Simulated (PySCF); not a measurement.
In(H)2(Me)(AsH3) (CH₈AsIn), SMILES [AsH3].[CH3][InH2] (of its parts, which are bonded in the computed structure), neutral, multiplicity 1.

Geometry optimised at B3LYP-D3(BJ)/def2-SVP. The structure was generated by enumeration; whether it is a known compound was not checked. The def2 effective core potentials stand for the cores of In; spin–orbit coupling is left out.

Method: r2SCAN/def2-TZVP run with PySCF.

Symmetry labels are those of the subgroup Cs that the program uses (full group Cs).

Computed valence orbital energies around the gap with their symmetry:
```csv
orbital,symmetry,energy (eV)
HOMO−7,A',-10.31
HOMO−6,A",-10.30
HOMO−5,A',-10.27
HOMO−4,A",-9.53
HOMO−3,A',-9.50
HOMO−2,A',-7.67
HOMO−1,A",-6.59
HOMO,A',-6.21
LUMO,A',-0.95
LUMO+1,A',-0.74
LUMO+2,A",-0.67
LUMO+3,A',0.20
```
